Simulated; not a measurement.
Reactions of `[SiH3][CH2][AlH][SiH3]`.

Isolated molecules relaxed with PBE0-D4/def2-TZVP; ΔE leaves out vibrations. CCSD(T)/CBS is the MP2 limit (def2-TZVPP, def2-QZVPP) plus CCSD(T) − MP2 in def2-TZVPP, frozen cores. This one scheme is used for every species. Double bonds are as drawn, so ΔE can hold a change between cis and trans. def2 core potentials past Kr. For Ge, Te outer-core shells are correlated without core-valence functions, which leaves a few kJ/mol of doubt a bond. Scalar relativity is left out up to krypton. Each species was taken in one conformer, which may not be the lowest. Close contacts that the SMILES don't draw, and that count in the energies: H···Al 2.01 Å in `[AlH2][S][AlH][SiH3]`.

```csv
reaction,HF/CBS(def2) (kJ/mol),MP2/CBS(def2) (kJ/mol)
`[SiH3][CH2][AlH][SiH3]` + `C=N` → `N=[CH][AlH][CH2][SiH3]` + SiH₄,6,2
`[SiH3][CH2][AlH][SiH3]` + `[CH3][GeH2][SH]` → `[SiH3][CH2][GeH2][SH]` + `[CH3][AlH][SiH3]`,11,4
`[SiH3][CH2][AlH][SiH3]` + `C=N` → `N=CC[SiH3]` + `[AlH2][SiH3]`,26,36
`[SiH3][CH2][AlH][SiH3]` + `[AlH2][SH]` → `[AlH2][S][AlH][SiH3]` + `C[SiH3]`,-106,-130
`[SiH3][CH2][AlH][SiH3]` + `CC(=N)Cl` → `C/C(Cl)=N\[SiH3]` + `[CH3][AlH][SiH3]`,-33,-26
`[SiH3][CH2][AlH][SiH3]` + PH₃ → `[SiH3][AlH][PH2]` + `C[SiH3]`,-44,-44
`[SiH3][CH2][AlH][SiH3]` + `CC(=N)O` → `C/C(O)=N\[SiH3]` + `[AlH2][CH2][SiH3]`,-55,-52
`[SiH3][CH2][AlH][SiH3]` + `CBS` → `CBS[SiH3]` + `[AlH2][CH2][SiH3]`,-54,-59
`[SiH3][CH2][AlH][SiH3]` + H₂Te → `[SiH3][CH2][AlH][TeH]` + SiH₄,-133,-148
`[SiH3][CH2][AlH][SiH3]` + `OBN[SiH3]` → `OBN([SiH3])[SiH3]` + `[CH3][AlH][SiH3]`,-43,-42
```

Q: Give the CCSD(T)/CBS values in the same order. (An estimate is asked.)

A: the program gave: 9, 4, 35, -125, -22, -45, -40, -47, -132, -41 kJ/mol.

Largest T1 diagnostic: 0.014, for `[SiH3][AlH][PH2]`.

Wall times of runs on species here (3 to 13 atoms): PBE0-D4/def2-TZVPP single point (25 runs), 0.25 to 8.5 s each; PBE0-D4/def2-TZVP relaxation (25 runs), 1.4 s to 2.3 min each; MP2/def2-QZVPP single point (17 runs), 12 to 48 s each; PBE0-D4/def2-TZVP vibrational analysis (19 runs), 1.5 s to 4.4 min each. They ran on 2 to 4 threads of various AMD EPYC, Arm Neoverse and Intel Xeon processors (where recorded). Some hosts were shared, and the program was a development build.
